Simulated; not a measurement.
`CC(C)[NH][Zr]([OH])([OH])[OH]` + `CC(C)[NH][GaH][F]` → `CC(C)[NH][Zr]([OH])([OH])[NH]C(C)C` + `[OH][GaH][F]`  (redistribution)

Program: an electronic-structure code. Geometries: PBE0-D4/def2-TZVP. ΔE: electronic, gas phase. CCSD(T)/CBS adds triple-zeta CCSD(T) − MP2 to the extrapolated MP2 energy (def2 sets, frozen cores). Functionals use def2-TZVPP. B3LYP here is the variant with VWN-RPA as its local correlation; programs differ in this. def2 core potentials past Kr. For Ga, Zr outer-core shells are correlated without core-valence functions, which leaves a few kJ/mol of doubt a bond. Scalar relativity is left out up to krypton. One conformer a species, not always the lowest.

CCSD(T)/CBS gives +52.8 kJ/mol.

Task: Another level gave +48.8 kJ/mol. Which?
A. HF/def2-TZVPP
B. PBE-D4/def2-TZVPP
C. PBE/def2-TZVPP
D. B3LYP/def2-TZVPP

Result: B. PBE-D4 48.8, PBE 52.9, B3LYP 58.3, HF/def2-TZVPP 63.0 kJ/mol.

Largest T1 diagnostic among the species: 0.015.

From PBE to PBE0 (25 % exact exchange), in def2-TZVPP and without D4, ΔE moves by +3.0 kJ/mol. The D4 term adds −5.4 kJ/mol with B3LYP and −4.0 kJ/mol with PBE0; it sums over pairs of atoms, weighted by their polarisabilities, and B3LYP, whose exchange is more repulsive, gets the larger term. In def2-TZVPP, CCSD(T) changes the Hartree–Fock value by −17.1 kJ/mol (the triples alone add −4.0 kJ/mol) and MP2 changes it by −17.3 kJ/mol.

CCSD(T)/CBS has its own doubt, a few kJ/mol and more with outer-core shells, so smaller differences from it don't rank the levels.

Wall times of runs on species here (5 to 29 atoms): PBE-D4/def2-TZVPP single point (4 runs), 2 to 8.5 s each on 2 to 10 threads, plus one NVIDIA H100 GPU for 3 of the runs; PBE0-D4/def2-TZVP relaxation (4 runs), 19 to 59 s each on 2 to 10 threads, plus one NVIDIA H100 GPU for 3 of the runs. The processor was AMD EPYC 7R13 (where recorded). Some hosts and some GPUs were shared with other jobs. The program was a development build.
